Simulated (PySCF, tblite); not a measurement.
Isomers of C6H11FSi. All values are computed: GFN2-xTB (tblite) harmonic vibrations without scaling, gas phase. Errors from tens to a few hundred cm⁻¹ against measured bands are possible. Modes of hydrogen on silicon can be 10 to 20 % off. One conformer each.

Electronic energies: PBE0/pcSseg-1 single points on the GFN2-xTB geometries (PySCF, gas phase).

```csv
SMILES,"electronic energy, lowest = 0 (kcal/mol)"
C=CC[C@@]1(CF)C[SiH2]1,42.1
F[C@H]1C[Si@@H](C2CC2)C1,19.6
C=C(F)[C@@H]1CCC[SiH2]1,5.8
C=CC[Si]1(CF)CC1,36.5
C[SiH2]C1=CCC[C@H]1F,0.0
```

**Question.** How do GFN2-xTB zero-point energies change the relative energies?

**Answer.** 
```json
{"SMILES": "C[SiH2]C1=CCC[C@H]1F", "ZPE (kcal/mol)": "94.0", "of it from modes above 1550 cm⁻¹": "47.4", "electronic (kcal/mol)": "0.0", "with ZPE, lowest = 0 (kcal/mol)": "0.0", "lowest mode (cm⁻¹)": "36", "rings": "1"}
{"SMILES": "C=C(F)[C@@H]1CCC[SiH2]1", "ZPE (kcal/mol)": "94.9", "of it from modes above 1550 cm⁻¹": "47.8", "electronic (kcal/mol)": "5.8", "with ZPE, lowest = 0 (kcal/mol)": "6.8", "lowest mode (cm⁻¹)": "57", "rings": "1"}
{"SMILES": "F[C@H]1C[Si@@H](C2CC2)C1", "ZPE (kcal/mol)": "96.2", "of it from modes above 1550 cm⁻¹": "46.7", "electronic (kcal/mol)": "19.6", "with ZPE, lowest = 0 (kcal/mol)": "21.9", "lowest mode (cm⁻¹)": "35", "rings": "2"}
{"SMILES": "C=CC[Si]1(CF)CC1", "ZPE (kcal/mol)": "95.4", "of it from modes above 1550 cm⁻¹": "50.3", "electronic (kcal/mol)": "36.5", "with ZPE, lowest = 0 (kcal/mol)": "37.9", "lowest mode (cm⁻¹)": "32", "rings": "1"}
{"SMILES": "C=CC[C@@]1(CF)C[SiH2]1", "ZPE (kcal/mol)": "93.3", "of it from modes above 1550 cm⁻¹": "48.1", "electronic (kcal/mol)": "42.1", "with ZPE, lowest = 0 (kcal/mol)": "41.4", "lowest mode (cm⁻¹)": "52", "rings": "1"}
```

The zero-point energies span 2.9 kcal/mol, from `C=CC[C@@]1(CF)C[SiH2]1` to `F[C@H]1C[Si@@H](C2CC2)C1`. The order is unchanged.

**Question.** And how do the electronic energies of GFN2-xTB itself compare?

**Answer.** `C[SiH2]C1=CCC[C@H]1F` 0.0; `C=C(F)[C@@H]1CCC[SiH2]1` 2.5; `F[C@H]1C[Si@@H](C2CC2)C1` 20.4; `C=CC[Si]1(CF)CC1` 59.3; `C=CC[C@@]1(CF)C[SiH2]1` 38.7 kcal/mol, lowest = 0. Against the energies above, taken from the same isomer `C[SiH2]C1=CCC[C@H]1F`, the largest difference is 22.8 kcal/mol.

**Question.** What do entropy and thermal enthalpy add at 298.15 K and 1 bar (rigid rotor, harmonic oscillator, one conformer each)?

**Answer.** 
```json
{"SMILES": "C[SiH2]C1=CCC[C@H]1F", "point group": "C1", "symmetry number": "1", "S (cal/(mol K))": "98.3", "H − H(0) (kcal/mol)": "6.77", "ZPE + H − H(0) − TS (kcal/mol)": "71.4"}
{"SMILES": "C=C(F)[C@@H]1CCC[SiH2]1", "point group": "C1", "symmetry number": "1", "S (cal/(mol K))": "93.1", "H − H(0) (kcal/mol)": "6.28", "ZPE + H − H(0) − TS (kcal/mol)": "73.5"}
{"SMILES": "F[C@H]1C[Si@@H](C2CC2)C1", "point group": "Cs", "symmetry number": "1", "S (cal/(mol K))": "95.6", "H − H(0) (kcal/mol)": "6.34", "ZPE + H − H(0) − TS (kcal/mol)": "74.0"}
{"SMILES": "C=CC[Si]1(CF)CC1", "point group": "C1", "symmetry number": "1", "S (cal/(mol K))": "104.8", "H − H(0) (kcal/mol)": "7.31", "ZPE + H − H(0) − TS (kcal/mol)": "71.4"}
{"SMILES": "C=CC[C@@]1(CF)C[SiH2]1", "point group": "C1", "symmetry number": "1", "S (cal/(mol K))": "98.4", "H − H(0) (kcal/mol)": "6.92", "ZPE + H − H(0) − TS (kcal/mol)": "70.9"}
```

Wall times with 19 atoms in the input: PBE0/pcSseg-1 NMR shielding in PySCF (5 runs), 35 to 83 s each. They ran on one thread of various Arm Neoverse and Intel Xeon processors. Each time covers all that its run computed. The hosts were shared, so the times are rough.
